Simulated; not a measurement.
(ClGaNMe)3 ring (C3H9Cl3Ga3N3). Total charge 0; singlet. Geometry PBE-D4/def2-SVP, basis def2-TZVP.

```xyz
21

Ga   -0.9654   -0.4374   -1.4898
Cl   -2.0134   -0.9055   -3.3249
N     0.2181   -1.6638   -0.7916
C     0.3886   -2.9833   -1.4155
Ga    1.1941   -1.1956    0.6994
Cl    2.7118   -2.5509    1.4387
N     0.9695    0.4388    1.5199
C     1.7351    0.7842    2.7258
Ga   -0.2256    1.6339    0.7880
Cl   -0.4004    3.6136    1.6454
N    -1.2186    1.2089   -0.7039
C    -2.1859    2.1656   -1.2595
H    -0.2747   -3.7518   -0.9601
H     0.1520   -2.9483   -2.4992
H     1.4316   -3.3485   -1.3102
H     2.7420    0.3171    2.7131
H     1.8743    1.8820    2.8117
H     1.2284    0.4446    3.6563
H    -2.2834    2.0474   -2.3588
H    -1.8761    3.2126   -1.0599
H    -3.2021    2.0366   -0.8250
```

```csv
run,HOMO (eV),LUMO (eV)
A,-7.21,-1.56
B,-6.68,-1.93
C,-8.39,-0.66
D,-7.40,-1.44
E,-5.94,-2.46
F,-6.21,-2.25
```

Single mean-field runs in def2-TZVP are fitted with def2-universal-jkfit.

**Question.** The runs used BHLYP, PBE, PBE0, r2SCAN, r2SCAN0, r2SCANh. Estimate which is which.

**Answer.** A PBE0 (25 % exact exchange); B r2SCANh (10 % exact exchange); C BHLYP (50 % exact exchange); D r2SCAN0 (25 % exact exchange); E PBE (0 % exact exchange); F r2SCAN (0 % exact exchange). Exact exchange lowers occupied and raises empty levels; among semilocal functionals meta-GGAs tend to open the gap a little, and such runs are hard to tell apart. The gap grows from 3.48 eV (PBE) to 7.73 eV (BHLYP).

Run times: 6 timed runs behind this (inputs of 21 atoms) took 7 to 12 s of wall time each (median 10 s), on one NVIDIA H100 GPU, with 2 threads of AMD EPYC 7R13. Among them: PBE-D4/def2-TZVP single point, 11 s. Launch command: `dft run in.yaml --threads 2 --pin off --events-out ev --progress --plain --max-ram 32768MiB --backend cuda --devices 0, --max-vram 18GiB`. The hosts and some GPUs were shared, and the program was a development build.
